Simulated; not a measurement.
All-electron atom: Ce4+ in [Kr] 4d8 5s2 5p6 4f2 (not the ground configuration). Method: Dirac Kohn-Sham, AM05, spin-unpolarised, spherical densities, finite nucleus; open shells are shared between the two j in proportion to 2j + 1; Fermi nuclear charge, rms radius 4.8771 fm; computed with a radial shooting solver on a logarithmic mesh with Libxc functionals.

Radial electron density D(r) = 4 pi r^2 rho(r):

| r (bohr) | D(r) (e/bohr) |
|---|---|
| 0.002036 | 8.994 |
| 0.002694 | 13.84 |
| 0.003594 | 21.01 |
| 0.004755 | 30.51 |
| 0.006342 | 42.80 |
| 0.008391 | 56.17 |
| 0.01119 | 68.85 |
| 0.01493 | 76.68 |
| 0.01975 | 76.87 |
| 0.02634 | 71.22 |
| 0.03485 | 68.30 |
| 0.04648 | 77.29 |
| 0.06151 | 93.88 |
| 0.08203 | 98.75 |
| 0.1085 | 83.25 |
| 0.1448 | 72.83 |
| 0.1931 | 83.88 |
| 0.2555 | 78.39 |
| 0.3407 | 44.63 |
| 0.4508 | 31.27 |
| 0.6013 | 35.17 |
| 0.7956 | 24.10 |
| 1.061 | 12.15 |
| 1.404 | 8.916 |
| 1.873 | 4.958 |
| 2.498 | 1.242 |
| 3.305 | 0.1264 |
| 4.408 | 0.003678 |

D(r) has 4 maxima, at r = 0.0172, 0.0757, 0.214, 0.582 bohr, and minima at 0.0332, 0.141, 0.440 bohr, inside which lie 2.01, 11.20, 29.17 electrons.

The run behind this took 0.17 s on one thread (processor not recorded).
